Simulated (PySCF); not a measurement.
PySCF job for Ge(Me)(OH)3 (CH₆GeO₃), SMILES [CH3][Ge]([OH])([OH])[OH], HF/def2-TZVP. Geometry: PBE-D3(BJ)/def2-SVP. The values are those of a single conformer.

```python
import numpy as np
from pyscf import gto, scf, dft, lo
from pyscf.data import radii
from pyscf.prop.polarizability import rks as pol

mol = gto.M(
    atom='''
    C    -0.00000000   -0.00000000   -1.95457221
    Ge    0.00000000    0.00000000   -0.01901000
    O    -1.32310156    1.02309073    0.64130987
    O     1.54757334    0.63429420    0.64130986
    O    -0.22447178   -1.65738493    0.64130986
    H    -0.27003895    1.00731503   -2.32377548
    H     1.00737988   -0.26979691   -2.32377548
    H    -0.73734092   -0.73751810   -2.32377548
    H    -1.81156316    0.49984533    1.30521438
    H     1.33866033    1.31893704    1.30521438
    H     0.47290283   -1.81878238    1.30521438
    ''',
    basis='def2-TZVP',
    charge=0,
    spin=0,
    symmetry=True,
    max_memory=1600,
    verbose=4,
)
mf = scf.RHF(mol).density_fit(auxbasis='def2-universal-jkfit')
mf.conv_tol = 1e-10
mf.max_cycle = 100
mf.kernel()
mf.analyze()

# [left out here: the lines that compute and print the populations, bond orders and multipoles]
```

Output:

```
PySCF version 2.14.0

[INPUT] verbose = 4
[INPUT] num. atoms = 11
[INPUT] num. electrons = 68
[INPUT] charge = 0
[INPUT] spin (= nelec alpha-beta = 2S) = 0
[INPUT] symmetry True subgroup None
[INPUT] Mole.unit = angstrom
[INPUT] Symbol           X                Y                Z      unit          X                Y                Z       unit  Magmom
[INPUT]  1 C      0.000000000000   0.000000000000  -1.954572210000 AA    0.000000000000   0.000000000000  -3.693606167586 Bohr   0.0
[INPUT]  2 Ge     0.000000000000   0.000000000000  -0.019010000000 AA    0.000000000000   0.000000000000  -0.035923693628 Bohr   0.0
[INPUT]  3 O     -1.323101560000   1.023090730000   0.641309870000 AA   -2.500299583385   1.933361280281   1.211900015280 Bohr   0.0
[INPUT]  4 O      1.547573340000   0.634294200000   0.641309860000 AA    2.924489770278   1.198642320400   1.211899996383 Bohr   0.0
[INPUT]  5 O     -0.224471780000  -1.657384930000   0.641309860000 AA   -0.424190186894  -3.132003600681   1.211899996383 Bohr   0.0
[INPUT]  6 H     -0.270038950000   1.007315030000  -2.323775480000 AA   -0.510299658465   1.903549527858  -4.391299232180 Bohr   0.0
[INPUT]  7 H      1.007379880000  -0.269796910000  -2.323775480000 AA    1.903672076597  -0.509842269154  -4.391299232180 Bohr   0.0
[INPUT]  8 H     -0.737340920000  -0.737518100000  -2.323775480000 AA   -1.393372399235  -1.393707220910  -4.391299232180 Bohr   0.0
[INPUT]  9 H     -1.811563160000   0.499845330000   1.305214380000 AA   -3.423358229752   0.944570778343   2.466497712044 Bohr   0.0
[INPUT] 10 H      1.338660330000   1.318937040000   1.305214380000 AA    2.529701397520   2.492429781145   2.466497712044 Bohr   0.0
[INPUT] 11 H      0.472902830000  -1.818782380000   1.305214380000 AA    0.893656832232  -3.437000578385   2.466497712044 Bohr   0.0

nuclear repulsion = 426.252653820121
point group symmetry = C3, use subgroup C1
symmetry origin: [2.77900907e-10 2.77900853e-10 4.44641439e-09]
symmetry axis x: [9.59537065e-01 2.81582351e-01 8.63378605e-09]
symmetry axis y: [-2.81582351e-01  9.59537065e-01 -4.24168847e-09]
symmetry axis z: [-9.47882236e-09  1.63893558e-09  1.00000000e+00]
num. orbitals of irrep A = 208
number of shells = 84
number of NR pGTOs = 332
number of NR cGTOs = 208
basis = def2-TZVP
ecp = {}


[settings echo left out]
init E= -2340.92096689996
  HOMO = -0.361651678675322  LUMO = 0.0129349802025303  gap/eV = 10.19302
cycle= 1 E= -2341.37315962315  delta_E= -0.452  |g|= 0.919  |ddm|= 2.42
  HOMO = -0.407124719350195  LUMO = 0.106765463024115  gap/eV = 13.98366
cycle= 2 E= -2341.47485503569  delta_E= -0.102  |g|= 0.633  |ddm|= 0.741
  HOMO = -0.45382900117464  LUMO = 0.10657515182767  gap/eV = 15.24937
cycle= 3 E= -2341.53199607081  delta_E= -0.0571  |g|= 0.0566  |ddm|=  0.3
  HOMO = -0.452120370853921  LUMO = 0.111303327704768  gap/eV = 15.33154
cycle= 4 E= -2341.53308885958  delta_E= -0.00109  |g|= 0.0157  |ddm|= 0.0655
  HOMO = -0.453020541933244  LUMO = 0.11121258487556  gap/eV = 15.35357
cycle= 5 E= -2341.53316665066  delta_E= -7.78e-05  |g|= 0.00563  |ddm|= 0.0194
  HOMO = -0.453352574663174  LUMO = 0.11107683572056  gap/eV = 15.35891
cycle= 6 E= -2341.53317342315  delta_E= -6.77e-06  |g|= 0.00145  |ddm|= 0.00519
  HOMO = -0.453375910410138  LUMO = 0.111094880778261  gap/eV = 15.36003
cycle= 7 E= -2341.53317461459  delta_E= -1.19e-06  |g|= 0.00039  |ddm|= 0.00256
  HOMO = -0.453436258083212  LUMO = 0.111068222601183  gap/eV = 15.36095
cycle= 8 E= -2341.53317471856  delta_E= -1.04e-07  |g|= 9.11e-05  |ddm|= 0.000845
  HOMO = -0.453416393742085  LUMO = 0.11107025151879  gap/eV = 15.36046
cycle= 9 E= -2341.53317472294  delta_E= -4.38e-09  |g|= 2.45e-05  |ddm|= 0.000143
  HOMO = -0.45341989526155  LUMO = 0.111069308994537  gap/eV = 15.36053
cycle= 10 E= -2341.53317472328  delta_E= -3.4e-10  |g|= 8.2e-06  |ddm|= 4.63e-05
  HOMO = -0.453418432928407  LUMO = 0.111069283542875  gap/eV = 15.36049
cycle= 11 E= -2341.53317472332  delta_E= -3.46e-11  |g|= 2.51e-06  |ddm|= 1.55e-05
  HOMO = -0.453418453507925  LUMO = 0.111069318601686  gap/eV = 15.36049
Extra cycle  E= -2341.53317472332  delta_E= -1.36e-12  |g|= 1.27e-06  |ddm|= 3.21e-06
converged SCF energy = -2341.53317472332
**** SCF Summaries ****
Total Energy =                       -2341.533174723319462
Nuclear Repulsion Energy =             426.252653820121225
One-electron Energy =                -4111.416797724013122
Two-electron Energy =                 1343.630969180572265
Two-electron Coulomb Energy =         1453.339206633349932
DFT Exchange-Correlation Energy =     -109.708237452777666
HOMO-LUMO gap [eV] =                    15.360494670444409
**** MO energy ****
MO #1   energy= -405.270821584427  occ= 2
MO #2   energy= -52.1724990966213  occ= 2
MO #3   energy= -46.2611563929502  occ= 2
MO #4   energy= -46.2611563929316  occ= 2
MO #5   energy= -46.2602943467716  occ= 2
MO #6   energy= -20.5582329608651  occ= 2
MO #7   energy= -20.5582329603307  occ= 2
MO #8   energy= -20.5582182330696  occ= 2
[...]
pop of  0 C 4f+3          0.00056
pop of  1 Ge 1s           1.99998
pop of  1 Ge 2s           1.99979
pop of  1 Ge 3s           1.99910
pop of  1 Ge 4s           0.84154
pop of  1 Ge 5s           0.00400
pop of  1 Ge 6s           0.00100
pop of  1 Ge 2px          1.99997
pop of  1 Ge 2py          1.99997
pop of  1 Ge 2pz          1.99997
pop of  1 Ge 3px          1.99982
pop of  1 Ge 3py          1.99982
pop of  1 Ge 3pz          1.99984
pop of  1 Ge 4px          0.43007
pop of  1 Ge 4py          0.43007
pop of  1 Ge 4pz          0.62774
pop of  1 Ge 5px          0.01067
pop of  1 Ge 5py          0.01067
pop of  1 Ge 5pz          0.00746
pop of  1 Ge 6px          0.00026
pop of  1 Ge 6py          0.00026
pop of  1 Ge 6pz          0.00021
pop of  1 Ge 3dxy         1.99971
pop of  1 Ge 3dyz         1.99976
pop of  1 Ge 3dz^2        1.99973
pop of  1 Ge 3dxz         1.99976
pop of  1 Ge 3dx2-y2      1.99971
pop of  1 Ge 4dxy         0.00661
pop of  1 Ge 4dyz         0.00519
pop of  1 Ge 4dz^2        0.00969
pop of  1 Ge 4dxz         0.00519
pop of  1 Ge 4dx2-y2      0.00661
pop of  1 Ge 5dxy         0.00210
pop of  1 Ge 5dyz         0.00187
pop of  1 Ge 5dz^2        0.00300
pop of  1 Ge 5dxz         0.00187
pop of  1 Ge 5dx2-y2      0.00210
pop of  1 Ge 6dxy         0.00069
pop of  1 Ge 6dyz         0.00056
pop of  1 Ge 6dz^2        0.00019
pop of  1 Ge 6dxz         0.00056
pop of  1 Ge 6dx2-y2      0.00069
pop of  1 Ge 4f-3         0.00111
pop of  1 Ge 4f-2         0.00091
pop of  1 Ge 4f-1         0.00154
pop of  1 Ge 4f+0         0.00099
pop of  1 Ge 4f+1         0.00154
pop of  1 Ge 4f+2         0.00091
pop of  1 Ge 4f+3         0.00186
pop of  2 O 1s            1.99999
pop of  2 O 2s            1.68168
pop of  2 O 3s            0.00266
pop of  2 O 4s            0.00124
pop of  2 O 5s            0.00007
pop of  2 O 2px           1.66406
pop of  2 O 2py           1.75127
pop of  2 O 2pz           1.68180
pop of  2 O 3px           0.00440
pop of  2 O 3py           0.00356
pop of  2 O 3pz           0.00470
pop of  2 O 4px           0.00169
pop of  2 O 4py           0.00192
pop of  2 O 4pz           0.00121
pop of  2 O 3dxy          0.00334
pop of  2 O 3dyz          0.00383
pop of  2 O 3dz^2         0.00098
pop of  2 O 3dxz          0.00133
pop of  2 O 3dx2-y2       0.00189
pop of  2 O 4dxy          0.00024
pop of  2 O 4dyz          0.00020
pop of  2 O 4dz^2         0.00009
pop of  2 O 4dxz          0.00015
pop of  2 O 4dx2-y2       0.00020
pop of  2 O 4f-3          0.00005
pop of  2 O 4f-2          0.00034
pop of  2 O 4f-1          0.00006
pop of  2 O 4f+0          0.00007
pop of  2 O 4f+1          0.00018
pop of  2 O 4f+2          0.00008
pop of  2 O 4f+3          0.00001
pop of  3 O 1s            1.99999
pop of  3 O 2s            1.68168
pop of  3 O 3s            0.00266
pop of  3 O 4s            0.00124
pop of  3 O 5s            0.00007
pop of  3 O 2px           1.74347
pop of  3 O 2py           1.67186
pop of  3 O 2pz           1.68180
pop of  3 O 3px           0.00370
pop of  3 O 3py           0.00427
pop of  3 O 3pz           0.00470
pop of  3 O 4px           0.00234
pop of  3 O 4py           0.00127
pop of  3 O 4pz           0.00121
pop of  3 O 3dxy          0.00266
pop of  3 O 3dyz          0.00253
pop of  3 O 3dz^2         0.00098
pop of  3 O 3dxz          0.00263
pop of  3 O 3dx2-y2       0.00256
pop of  3 O 4dxy          0.00022
pop of  3 O 4dyz          0.00013
pop of  3 O 4dz^2         0.00009
pop of  3 O 4dxz          0.00022
pop of  3 O 4dx2-y2       0.00022
pop of  3 O 4f-3          0.00005
pop of  3 O 4f-2          0.00018
pop of  3 O 4f-1          0.00024
pop of  3 O 4f+0          0.00007
pop of  3 O 4f+1          0.00001
pop of  3 O 4f+2          0.00024
pop of  3 O 4f+3          0.00001
pop of  4 O 1s            1.99999
pop of  4 O 2s            1.68168
pop of  4 O 3s            0.00266
pop of  4 O 4s            0.00124
pop of  4 O 5s            0.00007
pop of  4 O 2px           1.71547
pop of  4 O 2py           1.69986
pop of  4 O 2pz           1.68180
pop of  4 O 3px           0.00385
pop of  4 O 3py           0.00412
pop of  4 O 3pz           0.00470
pop of  4 O 4px           0.00139
pop of  4 O 4py           0.00222
pop of  4 O 4pz           0.00121
pop of  4 O 3dxy          0.00184
pop of  4 O 3dyz          0.00138
pop of  4 O 3dz^2         0.00098
pop of  4 O 3dxz          0.00378
pop of  4 O 3dx2-y2       0.00339
pop of  4 O 4dxy          0.00020
pop of  4 O 4dyz          0.00019
pop of  4 O 4dz^2         0.00009
pop of  4 O 4dxz          0.00016
pop of  4 O 4dx2-y2       0.00025
pop of  4 O 4f-3          0.00005
pop of  4 O 4f-2          0.00011
pop of  4 O 4f-1          0.00007
pop of  4 O 4f+0          0.00007
pop of  4 O 4f+1          0.00017
pop of  4 O 4f+2          0.00030
pop of  4 O 4f+3          0.00001
pop of  5 H 1s            0.86972
pop of  5 H 2s            0.00435
pop of  5 H 3s            0.00177
pop of  5 H 2px           0.00008
pop of  5 H 2py           0.00094
pop of  5 H 2pz           0.00026
pop of  6 H 1s            0.86972
pop of  6 H 2s            0.00435
pop of  6 H 3s            0.00177
pop of  6 H 2px           0.00095
pop of  6 H 2py           0.00006
pop of  6 H 2pz           0.00026
pop of  7 H 1s            0.86972
pop of  7 H 2s            0.00435
pop of  7 H 3s            0.00177
pop of  7 H 2px           0.00049
pop of  7 H 2py           0.00052
pop of  7 H 2pz           0.00026
pop of  8 H 1s            0.63675
pop of  8 H 2s            0.00827
pop of  8 H 3s            0.00477
pop of  8 H 2px           0.00149
pop of  8 H 2py           0.00132
pop of  8 H 2pz           0.00143
pop of  9 H 1s            0.63675
pop of  9 H 2s            0.00827
pop of  9 H 3s            0.00477
pop of  9 H 2px           0.00132
pop of  9 H 2py           0.00149
pop of  9 H 2pz           0.00143
pop of  10 H 1s           0.63675
pop of  10 H 2s           0.00827
pop of  10 H 3s           0.00477
pop of  10 H 2px          0.00140
pop of  10 H 2py          0.00140
pop of  10 H 2pz          0.00143
 [note: PySCF takes these on meta-Lowdin orbitals]
 ** Mulliken atomic charges  **
charge of    0C =     -0.55004
charge of    1Ge =      1.58331
charge of    2O =     -0.81329
charge of    3O =     -0.81329
charge of    4O =     -0.81329
charge of    5H =      0.12289
charge of    6H =      0.12289
charge of    7H =      0.12289
charge of    8H =      0.34597
charge of    9H =      0.34597
charge of   10H =      0.34597
Dipole moment(X, Y, Z, Debye):  0.00000, -0.00000,  0.50000
Mulliken charges [-0.4887  1.1425 -0.7098 -0.7098 -0.7098  0.1434  0.1434  0.1434  0.3485
  0.3485  0.3485] spin [0. 0. 0. 0. 0. 0. 0. 0. 0. 0. 0.]
lowdin charges [-0.4581  0.4627 -0.3076 -0.3076 -0.3076  0.1277  0.1277  0.1277  0.1783
  0.1783  0.1783] spin [0. 0. 0. 0. 0. 0. 0. 0. 0. 0. 0.]
meta_lowdin charges [-0.55    1.5833 -0.8133 -0.8133 -0.8133  0.1229  0.1229  0.1229  0.346
  0.346   0.346 ] spin [0. 0. 0. 0. 0. 0. 0. 0. 0. 0. 0.]
IAO charges [-0.6858  1.6779 -0.845  -0.845  -0.845   0.1506  0.1506  0.1506  0.3637
  0.3637  0.3637] spin [0. 0. 0. 0. 0. 0. 0. 0. 0. 0. 0.]
bond order C1-Ge2: Mayer 1.017, Wiberg (Lowdin) 1.135
bond order Ge2-O3: Mayer 0.951, Wiberg (Lowdin) 1.360
bond order Ge2-O4: Mayer 0.951, Wiberg (Lowdin) 1.360
bond order Ge2-O5: Mayer 0.951, Wiberg (Lowdin) 1.360
bond order C1-H6: Mayer 0.958, Wiberg (Lowdin) 0.915
bond order C1-H7: Mayer 0.958, Wiberg (Lowdin) 0.915
bond order C1-H8: Mayer 0.958, Wiberg (Lowdin) 0.915
bond order O3-H9: Mayer 0.870, Wiberg (Lowdin) 1.040
bond order O4-H10: Mayer 0.870, Wiberg (Lowdin) 1.040
bond order O5-H11: Mayer 0.870, Wiberg (Lowdin) 1.040
dipole / D [ 0.  -0.   0.5] traceless quadrupole (Buckingham) / D A [[-5.0353 -0.      0.    ]
 [-0.     -5.0353 -0.    ]
 [ 0.     -0.     10.0707]]
ESP charges [-0.727   1.4201 -0.8229 -0.8257 -0.8277  0.187   0.1871  0.1858  0.4069
  0.4072  0.4093]
Isotropic polarizability 45.3967530383
Polarizability anisotropy 5.57379498841
```

Self-consistency was reached.

Cost: roughly 30 core-seconds.
